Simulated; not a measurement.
All-electron atom: neutral rhodium in [Kr] 4d8 5s1. All-electron calculation, Dirac Kohn-Sham, HCTH/407, spin-unpolarised, spherical densities, finite nucleus; open shells fill j = l - 1/2 first; Fermi nuclear charge, rms radius 4.4945 fm. Program: a radial shooting solver on a logarithmic mesh with Libxc functionals.

Unscreened Slater integrals over Kohn-Sham orbitals (cm^-1). Large and small components are both included. Empty in this configuration: 5p1/2.

F0(5s1/2,5s1/2): 58524
F0(5s1/2,4d5/2): 73042
G2(5s1/2,4d5/2): 13065
F0(5s1/2,4d3/2): 73229
G2(5s1/2,4d3/2): 12617
F0(5s1/2,4p3/2): 76116
G1(5s1/2,4p3/2): 3922.0
F0(5s1/2,5p1/2): 45139
G1(5s1/2,5p1/2): 25194
F0(4d5/2,4d5/2): 127600
F2(4d5/2,4d5/2): 61729
F4(4d5/2,4d5/2): 39759
F0(4d5/2,4d3/2): 128620
F2(4d5/2,4d3/2): 62279
G2(4d5/2,4d3/2): 62252
G4(4d5/2,4d3/2): 40117
F0(4d5/2,4p3/2): 148500
F2(4d5/2,4p3/2): 70802
G1(4d5/2,4p3/2): 88003
G3(4d5/2,4p3/2): 53373
F0(4d5/2,5p1/2): 50201
G3(4d5/2,5p1/2): 3676.6
F0(4d3/2,4d3/2): 129670
F2(4d3/2,4d3/2): 62853
F0(4d3/2,4p3/2): 150020
F2(4d3/2,4p3/2): 71931
G1(4d3/2,4p3/2): 89723
G3(4d3/2,4p3/2): 54446
F0(4d3/2,5p1/2): 50259
G1(4d3/2,5p1/2): 4900.2
F0(4p3/2,4p3/2): 181350
F2(4p3/2,4p3/2): 94994
F0(4p3/2,5p1/2): 51127
G2(4p3/2,5p1/2): 1183.1
F0(5p1/2,5p1/2): 38362

The calculation behind this took 0.2 s on one thread (processor not recorded).
